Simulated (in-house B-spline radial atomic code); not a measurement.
## BSE on G0W0@HF excitations of the lawrencium ion Lr³⁺

Method: BSE on G0W0@HF. Computed with a B-spline radial code for spherical atoms: linear response of the closed shell [Rn] 5f14 with a statically screened interaction on G0W0 levels; scalar-relativistic (spin-free one-electron X2C), finite nucleus, no spin-orbit coupling, no double excitations, S, P, D and F terms only; shells from n = 4 respond. Only terms of natural parity with L up to 3 were computed.

Spin-orbit coupling is strong here, so these LS terms don't match observed levels.

Command:
```bash
python run_td.py task.json out
```
Settings (radii: box in bohr, nucleus in fm):
```
Z                        103
electrons                100
configuration            [Rn] 5f14
hamiltonian              x2c
method                   bse
box_radius               23.08
rms_radius               5.94651
intervals                71
```

Run time, properties included: 5.9 s on 1 thread of Intel(R) Xeon(R) 6975P-C (Granite Rapids), with other jobs on the host.

The lowest states, in the order of their Tamm-Dancoff energies; the method's threshold (minus the highest G0W0 level) is 45.47 eV. Labels give the largest channel, * marks a mixed state, and oscillator strengths are full-response dipole values. Energies in eV:

```json
{"state": "5f → 6d 3P", "full response": "13.571", "Tamm-Dancoff": "13.637", "oscillator strength": "-"}
{"state": "5f → 7s 3F", "full response": "14.025", "Tamm-Dancoff": "14.037", "oscillator strength": "-"}
{"state": "5f → 7s 1F", "full response": "?", "Tamm-Dancoff": "?", "oscillator strength": "-"}
{"state": "5f → 6d 3F", "full response": "14.806", "Tamm-Dancoff": "14.831", "oscillator strength": "-"}
{"state": "5f → 6d 1F", "full response": "15.386", "Tamm-Dancoff": "15.401", "oscillator strength": "-"}
{"state": "5f → 6d 1P", "full response": "15.912", "Tamm-Dancoff": "16.285", "oscillator strength": "0.305"}
{"state": "5f → 7p 3D", "full response": "22.331", "Tamm-Dancoff": "22.337", "oscillator strength": "-"}
{"state": "5f → 7p 1D", "full response": "?", "Tamm-Dancoff": "?", "oscillator strength": "-"}
{"state": "5f → 8s 3F", "full response": "29.542", "Tamm-Dancoff": "29.546", "oscillator strength": "-"}
{"state": "5f → 8s 1F", "full response": "29.612", "Tamm-Dancoff": "29.613", "oscillator strength": "-"}
```

(1) Where does 5f → 7s 1F lie?

(2) Where does 5f → 7p 1D lie?

(3) How large is the singlet-triplet splitting of 5f → 7s (F terms) in Tamm-Dancoff?

(4) What polarisabilities and dispersion coefficient does the method give?

## Answers

(1) At 14.265 eV in full response, 14.269 eV in Tamm-Dancoff.

(2) At 22.624 eV in full response, 22.639 eV in Tamm-Dancoff.

(3) 0.231 eV, from the unrounded values.

(4) Dipole 5.599 bohr³, quadrupole 10.11 bohr⁵, C6 36.79 hartree·bohr⁶ for two such species.
